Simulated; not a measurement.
Reactions of `BN([SiH3])[SiH3]`.

Program: an electronic-structure code. Geometries: PBE0-D4/def2-TZVP. ΔE: electronic, gas phase. CCSD(T)/CBS adds triple-zeta CCSD(T) − MP2 to the extrapolated MP2 energy (def2 sets, frozen cores). This one scheme is used for every species. Functionals use def2-TZVPP. For Ge, Se outer-core shells are correlated without core-valence functions, which leaves a few kJ/mol of doubt a bond. Scalar relativity is left out up to krypton. Each species was taken in one conformer, which may not be the lowest.

| reaction | CCSD(T)/CBS(def2) (kJ/mol) |
| --- | --- |
| `BN([SiH3])[SiH3]` + `C[O][Ge]([CH3])([F])[SH]` → `BN([SiH3])[SiH2]C` + `C[O][GeH]([F])[SH]` | 3 |
| `BN([SiH3])[SiH3]` + `BNCC` → `BN(B)CC` + `[SiH3]N[SiH3]` | 26 |
| `BN([SiH3])[SiH3]` + `OC#C[SeH]` → `OBN([SiH3])[SiH3]` + `C#C[SeH]` | ? |
| `BN([SiH3])[SiH3]` + `[CH3][GeH]([NH2])[F]` → `B[NH][GeH]([CH3])[F]` + `[SiH3]N[SiH3]` | -13 |
| `BN([SiH3])[SiH3]` + `C[SiH](F)[SiH2]N` → `B[SiH](F)[SiH2]N` + `CN([SiH3])[SiH3]` | 236 |
| `BN([SiH3])[SiH3]` + `O[SiH2][Si](O)(Cl)Cl` → `BN([SiH3])[SiH2]Cl` + `O[SiH2][SiH](O)Cl` | 3 |
| `BN([SiH3])[SiH3]` + `C1=NC1` → `BC1C=N1` + `[SiH3]N[SiH3]` | ? |
| `BN([SiH3])[SiH3]` + `CN[SiH3]` → `CN([SiH3])[SiH3]` + `BN[SiH3]` | ? |
| `BN([SiH3])[SiH3]` + `C=CSC` → `BC(=C)SC` + `[SiH3]N[SiH3]` | 101 |
| `BN([SiH3])[SiH3]` + `B[Se][SiH2]C` → `B[Se][SiH2][SiH3]` + `BN(C)[SiH3]` | 115 |

Q: Fill in the missing values. (Estimate.)

A: the program gave: `BN([SiH3])[SiH3]` + `OC#C[SeH]` → `OBN([SiH3])[SiH3]` + `C#C[SeH]`: -232.4 kJ/mol; `BN([SiH3])[SiH3]` + `C1=NC1` → `BC1C=N1` + `[SiH3]N[SiH3]`: +102.9 kJ/mol; `BN([SiH3])[SiH3]` + `CN[SiH3]` → `CN([SiH3])[SiH3]` + `BN[SiH3]`: -14.3 kJ/mol.

Largest T1 diagnostic: 0.014, for `B[Se][SiH2][SiH3]`.

Wall times of runs on species here (5 to 15 atoms): PBE0-D4/def2-TZVPP single point (27 runs), 1 to 13 s each on 2 to 4 threads, plus one NVIDIA H100 GPU for 3 of the runs; PBE0-D4/def2-TZVP vibrational analysis (19 runs), 30 s to 4.8 min each on 2 to 4 threads, plus one NVIDIA H100 GPU for one of the runs. They ran on various AMD EPYC, Arm Neoverse and Intel Xeon processors (where recorded). Some hosts and some GPUs were shared, so the times are rough. The program was a development build.
